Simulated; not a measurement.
Consider the formal exchange of groups at a Ge–C bond: `[GeH3][CH]1C=N1` + `N=C=C[SiH3]` → `N=C=C[SiH2][GeH3]` + `C1=NC1`.

Gas-phase electronic energies from the program, PBE0-D4/def2-TZVP geometries. CCSD(T)/CBS adds triple-zeta CCSD(T) − MP2 to the extrapolated MP2 energy (def2 sets, frozen cores). DFT in def2-TZVPP. B3LYP here is the variant with VWN-RPA as its local correlation; programs differ in this. For Ge outer-core shells are correlated without core-valence functions, which leaves a few kJ/mol of doubt a bond. Scalar relativity is left out up to krypton. One conformer a species, not always the lowest.

```
        level  ΔE (eV)
        B3LYP    -0.42
HF/def2-QZVPP    -0.35
```

(1) What does CCSD(T)/CBS give? (Estimate.)

Largest T1 diagnostic among the species: 0.015.

## Answers

(1) The program gave: -0.39 eV. The listed levels differ from it by -0.03, 0.04 eV.

CCSD(T)/CBS has its own doubt, a few kJ/mol and more with outer-core shells, so smaller differences from it don't rank the levels.

Wall-clock times of runs on species here (6 to 12 atoms): PBE0-D4/def2-TZVPP single point (4 runs), 1.1 to 4.2 s each on 2 to 4 threads; PBE0-D4/def2-TZVP vibrational analysis (3 runs), 30 s to 3 min each on 2 threads. They ran on Arm Neoverse V1 or Arm Neoverse V2. The hosts were shared with other jobs. The program was a development build.
